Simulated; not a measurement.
Question: Species: Po I. Configuration: [Hg] 6p4 (the NIST ground configuration). Method: scalar-relativistic Kohn-Sham, PBE, spin-polarised, spherical densities, point nucleus; open shells are filled with parallel spins first (spin-orbit coupling, left out, can overturn this in heavy ions); computed with a radial shooting solver on a logarithmic mesh with Libxc functionals. Some entries of the table are withheld. Estimate them.

orbital,occ.,eigenvalue (eV),r(max) (bohr),<r^2> (bohr^2)
1s up,1,-93290.49,0.009470,0.0003351
1s down,1,-93290.46,0.009470,0.0003351
2s up,1,-16836.88,0.05522,0.005070
2s down,1,-16836.87,0.05522,0.005070
2p up,3,-14357.09,0.04622,0.004359
2p down,3,-14357.07,0.04622,0.004359
3s up,1,-4086.253,0.1558,0.03256
3s down,1,-4086.236,0.1558,0.03256
3p up,3,-3380.536,0.1565,0.03395
3p down,3,-3380.517,0.1565,0.03395
3d up,5,-2684.043,0.1275,0.02815
3d down,5,-2684.026,0.1275,0.02815
4s up,1,-950.3028,0.3495,0.1544
4s down,1,-950.2745,0.3495,0.1544
4p up,3,-719.2091,0.3697,0.1775
4p down,3,-719.1788,0.3697,0.1775
4d up,5,-458.8473,0.3748,0.1979
4d down,5,-458.8130,0.3748,0.1979
4f up,7,-173.0509,0.3346,0.2190
4f down,7,-173.0119,0.3346,0.2190
5s up,1,-171.8544,0.7529,0.7329
5s down,1,-171.7716,0.7529,0.7329
5p up,3,-106.1327,0.8395,0.9551
5p down,3,-106.0528,0.8396,0.9540
5d up,5,(1),0.9977,1.600
5d down,5,(2),0.9971,1.581
6s up,1,-17.3272,1.795,4.802
6s down,1,-16.2848,1.778,4.740
6p up,3,-6.1070,2.308,9.017
6p down,1,-4.9189,2.296,9.480

Answer: 
(1) 5d up eigenvalue (eV): -33.2372
(2) 5d down eigenvalue (eV): -33.0296

The run behind this took 0.47 s (wall time) on one thread (processor not recorded).
